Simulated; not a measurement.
Consider the redistribution: `CO[Si](O)([SiH3])Br` + `C[Si](F)(F)C=O` → `CO[Si](C)(O)Br` + `O=C[Si](F)(F)[SiH3]`.

Computed with an electronic-structure code on PBE0-D4/def2-TZVP structures; ΔE is electronic, products minus reactants. CCSD(T)/CBS adds triple-zeta CCSD(T) − MP2 to the extrapolated MP2 energy (def2 sets, frozen cores). DFT in def2-TZVPP. B3LYP here is the variant with VWN-RPA as its local correlation; programs differ in this. For Br outer-core shells are correlated without core-valence functions, which leaves a few kJ/mol of doubt a bond. Scalar relativity is left out up to krypton. One conformer a species, not always the lowest.

Is it downhill or uphill in electronic energy at CCSD(T)/CBS, and by how much? (Best estimate.)

The calculation gave: Uphill: ΔE = +6.8 kJ/mol.

What do these levels give: PBE-D4, PBE0-D4, B3LYP-D4, ωB97X-V, PBE, r2SCAN, B3LYP, HF/def2-TZVPP, SCS-MP2/def2-TZVPP, MP2/def2-QZVPP, SCS-MP2/def2-QZVPP, HF/CBS(def2)? (Estimate.)

Computed: PBE-D4 7.2, PBE0-D4 7.3, B3LYP-D4 7.1, ωB97X-V 5.7, PBE 6.8, r2SCAN 7.3, B3LYP 6.4, HF/def2-TZVPP 5.5, SCS-MP2/def2-TZVPP 6.5, MP2/def2-QZVPP 7.2, SCS-MP2/def2-QZVPP 6.5, HF/CBS(def2) 5.2 kJ/mol.

Largest T1 diagnostic among the species: 0.014.

Wall times of runs on species here: CCSD(T)/def2-TZVPP single point (4 runs), 11 s to 4.7 min each. They ran on 2 to 4 threads of AMD EPYC 7R13 or Arm Neoverse V1, plus one NVIDIA H100 GPU for 2 of the runs. Shared hosts and GPUs; development build.
